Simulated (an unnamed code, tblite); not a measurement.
Removing and adding an electron: La(3-CNacac)3 (C18H18LaN3O6). Charge 0, multiplicity 1. Geometry: PBE-D4/def2-SVP. The unnamed code, gas phase; energy differences of separate SCF runs; the oxidised species was run as a doublet alone; the reduced species was run as a doublet alone.

```xyz
46

La    0.000   -0.005    0.001
O    -1.695   -1.695    0.391
C    -2.952   -1.864    0.289
C    -3.521   -3.201    0.696
C    -3.845   -0.847   -0.196
C    -5.238   -1.151   -0.267
N    -6.386   -1.400   -0.328
C    -3.415    0.461   -0.612
C    -4.446    1.447   -1.101
O    -2.198    0.833   -0.588
H    -4.273   -3.076    1.502
H    -4.058   -3.673   -0.153
H    -2.707   -3.863    1.041
H    -5.212    1.633   -0.320
H    -3.953    2.396   -1.378
H    -4.994    1.038   -1.975
O     1.646   -1.680   -0.605
C     2.403   -2.005   -1.575
C     3.289   -3.215   -1.406
C     2.449   -1.276   -2.813
C     3.338   -1.735   -3.831
N     4.071   -2.111   -4.672
C     1.651   -0.111   -3.084
C     1.784    0.570   -4.424
O     0.829    0.379   -2.246
H     3.068   -3.972   -2.186
H     4.355   -2.940   -1.539
H     3.135   -3.653   -0.404
H     1.545   -0.135   -5.247
H     1.108    1.442   -4.468
H     2.831    0.896   -4.594
O     0.693   -0.050    2.324
C     1.143    0.724    3.228
C     1.417    0.137    4.590
C     1.397    2.123    3.010
C     1.901    2.894    4.100
N     2.316    3.532    4.997
C     1.170    2.788    1.755
C     1.477    4.262    1.645
O     0.723    2.194    0.723
H     2.482    0.277    4.869
H     0.826    0.661    5.369
H     1.169   -0.939    4.589
H     2.543    4.458    1.884
H     1.250    4.614    0.623
H     0.886    4.840    2.384
```

In the def2 sets La takes a core potential; there is no spin–orbit coupling. The xTB rows come from tblite. Single mean-field runs in def2-TZVP are fitted with def2-universal-jkfit. HOMO above LUMO, or a gap near zero within one spin, warns that the state may not be the lowest or that an electron is smeared out.

```csv
level,−HOMO (eV),vertical IE (eV),−LUMO (eV),vertical EA (eV),HOMO–LUMO gap (eV),IE − EA (eV),remarks
GFN1-xTB,11.55,13.18,10.81,7.88,0.74,5.30,–
GFN2-xTB,10.95,12.62,9.09,6.92,1.86,5.69,–
PBE-D4/def2-TZVP,6.21,7.83,3.10,–,3.11,–,gap within one spin near zero (+1 doublet)
PBE0-D4/def2-TZVP,7.24,8.35,2.19,1.15,5.05,7.20,–
r2SCAN0-D4/def2-TZVP,7.39,8.43,2.10,1.12,5.29,7.31,–
```

Relaxing the oxidised species (PBE-D4/def2-SVP) changes its energy by -0.03 eV at PBE-D4/def2-TZVP, so the adiabatic ionisation energy to this nearest minimum is 7.80 eV. At PBE0-D4/def2-TZVP it is 8.32 eV. The gap within one spin of the relaxed charge 1 doublet nearly closes, so an electron or hole may be smeared out by delocalisation error.  Run but left out: PBE-D4/def2-TZVP (charge -1 doublet: an occupied level 0.05 eV above an empty one).   Raw xTB energy differences between charge states are shifted by several eV; the methods need an empirical correction for them. Sets without diffuse functions give affinities that are too small.

Wall-clock times with 46 atoms in the input: PBE-D4/def2-TZVP single point in the unnamed code (3 runs), 9.5 to 20 s each on one NVIDIA H100 GPU, with 2 threads; PBE0-D4/def2-TZVP single point in the unnamed code (3 runs), 8.5 to 58 s each on one NVIDIA H100 GPU, with 2 threads; r2SCAN0-D4/def2-TZVP single point in the unnamed code (3 runs), 14 to 27 s each on one NVIDIA H100 GPU, with 2 threads. They ran on 2 threads of AMD EPYC 7R13, plus one NVIDIA H100 GPU. Each time covers all that its run computed. The hosts and some GPUs were shared, so the times are rough. The unnamed code was a development build.
